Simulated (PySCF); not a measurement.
C₇H₅O₂Rh, neutral, multiplicity 1. Atoms are numbered in the order given.

```xyz
15

Rh     0.1173     0.1447    -0.0083
C     -0.1440    -2.1116     0.2274
C     -0.6507    -1.7900    -1.0626
C     -1.7299    -0.8818    -0.8640
C     -1.9796    -0.7582     0.5557
C     -1.0021    -1.5119     1.2271
H      0.6941    -2.7751     0.4352
H     -0.2526    -2.1246    -2.0176
H     -2.3337    -0.4300    -1.6497
H     -2.7700    -0.1672     1.0137
H     -0.8922    -1.6168     2.3046
O      2.8880     0.6483     1.0644
C      1.8300     0.4688     0.6538
O     -0.0937     2.9519    -1.0825
C     -0.0032     1.8850    -0.6658
```

Coordinates come from a B3LYP-D3(BJ)/def2-SVP optimisation. The spin state was assumed, not searched. The isomer is the one that the SMILES or the coordinates give; other isomers of the formula were not compared. The def2 effective core potentials stand for the cores of Rh; spin–orbit coupling is left out.

Computed with B3LYP-D3(BJ)/def2-SVP in PySCF.

Frequencies are harmonic and unscaled.

Q: Estimate the vibrational spectrum. (Estimate from the structure and the level; the computed values follow.)

A: 
```
mode  ν (cm⁻¹)  IR (km/mol)  moving atoms (share of kinetic energy)
----  --------  -----------  --------------------------------------
1           15          0.0                  C 56 %, O 29 %, H 14 %
2           93          0.1                          O 81 %, C 12 %
3           93          0.5                 O 40 %, C 35 %, Rh 18 %
4           96          0.5                 O 42 %, Rh 33 %, C 20 %
5          250          1.8                 C 73 %, Rh 13 %, H 13 %
6          290          3.8                  C 66 %, Rh 22 %, H 8 %
7          294          2.3                  C 75 %, H 12 %, Rh 9 %
8          367          0.1                          C 78 %, O 20 %
9          460          3.3                          C 74 %, O 26 %
10         484          2.6                 O 44 %, C 44 %, Rh 12 %
11         501         44.0                 C 39 %, O 34 %, Rh 26 %
12         523         28.3                          C 78 %, O 13 %
13         588         37.2                 C 76 %, O 12 %, Rh 12 %
14         597          0.3                          C 81 %, H 19 %
15         608          0.7                          C 79 %, H 19 %
16         786          1.2                          H 79 %, C 21 %
17         794         75.3                          H 89 %, C 11 %
18         836          0.1                          C 88 %, H 12 %
19         839          0.4                          C 86 %, H 14 %
20         869          1.1                          H 80 %, C 20 %
21         921          0.3                          H 81 %, C 19 %
22         928          1.1                          H 80 %, C 20 %
23         996          8.0                          H 64 %, C 36 %
24        1031         13.1                          H 70 %, C 30 %
25        1061          0.1                          H 84 %, C 16 %
26        1061          0.2                          H 80 %, C 20 %
27        1133          0.2                          C 84 %, H 16 %
28        1279          0.0                          H 77 %, C 23 %
29        1387          0.3                          C 84 %, H 16 %
30        1403          2.8                          C 86 %, H 14 %
31        1441          5.6                          C 67 %, H 33 %
32        1489          1.9                          C 72 %, H 28 %
33        2088        869.9                          C 60 %, O 40 %
34        2142        767.1                          C 61 %, O 39 %
35        3238          0.3                           H 92 %, C 8 %
36        3239          0.3                           H 92 %, C 8 %
37        3250          0.2                           H 91 %, C 9 %
38        3260          0.1                           H 91 %, C 9 %
39        3267          0.8                          H 90 %, C 10 %
```
